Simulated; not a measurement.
Values are calculated unless marked as measured or tabulated.
Ionisation of Es+, [Rn] 5f11 7s1, to Es2+, [Rn] 5f11, under several functionals. Dirac Kohn-Sham, spin-unpolarised, spherical densities, finite nucleus; open shells fill j = l - 1/2 first; a radial shooting solver on a logarithmic mesh with Libxc functionals. Known Delta-SCF values: PW91 12.505 eV; AM05 12.334 eV; Wu-Cohen GGA 12.324 eV. What does BP86 give, and what is its highest occupied eigenvalue?

Answer. 12.504 eV by Delta-SCF; the 7s1/2 eigenvalue is -9.636 eV. NIST: 12.2 eV (semi-empirical).

Beside tabulated values, note that spin-unpolarised runs miss the spin-polarisation part of the exchange energy of open shells.

Run times: 12 timed runs behind this took 0.18 to 0.2 s of wall time each (median 0.19 s), on one thread (processor not recorded).
